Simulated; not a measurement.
**Question.** Name a neutral molecule of B, C, F, Ge and H with HOMO–LUMO gap (B3LYP/def2-TZVPP) between 5.05 and 5.35 eV and HOMO–LUMO gap (ωB97M-V/def2-TZVPP) between 9.45 and 9.75 eV (PBE0-D4/def2-TZVP geometry).

**Answer.** `[BH2][GeH]([CH3])[F]` (5.15 eV, 9.68 eV); `[F][GeH]1[BH][CH2]1` (5.16 eV, 9.52 eV); `F[B]1[CH2][GeH2]1` (5.23 eV, 9.59 eV). Other molecules can fit too; these were computed, each in one conformer that needn't be the lowest.

B3LYP here is the variant with VWN-RPA as its local correlation; programs differ in this.

Wall times of runs on species here: PBE0-D4/def2-TZVP vibrational analysis (2 runs), 1.7 to 2.3 min each. They ran on 2 threads of Arm Neoverse V2. Shared hosts; development build.
